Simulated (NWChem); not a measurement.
InH$_{4}$OF; SMILES of its parts O.[F][InH2]

```xyz
7

In     0.0463     0.4953    -0.0046
H      0.2295     1.0969    -1.6087
H      0.3185     0.9900     1.6306
F     -1.3716    -1.0204     0.0017
O      1.0205    -1.6698    -0.0708
H      0.0189    -1.8547    -0.0497
H      1.3435    -1.9613     0.8035
```
Atoms are numbered in this order, from 1.

Structure relaxed at the PBE-D3(BJ)/def2-SVP level. def2 effective core potentials on In; no spin-orbit coupling.

List the 6 lowest vertical singlet excitations from LRC-wPBEh/def2-SVP with def2 effective core potentials on In, TDA (NWChem).


```tsv
state	energy (eV)	oscillator strength	leading excitation (squared amplitude)
S1	6.44	0.002	HOMO → LUMO (0.98)
S2	7.50	0.006	HOMO → LUMO+1 (0.58)
S3	7.56	0.006	HOMO−1 → LUMO (0.61)
S4	7.81	0.076	HOMO−2 → LUMO (0.81)
S5	7.90	0.005	HOMO−3 → LUMO (0.81)
S6	8.27	0.121	HOMO−1 → LUMO+1 (0.77)
```
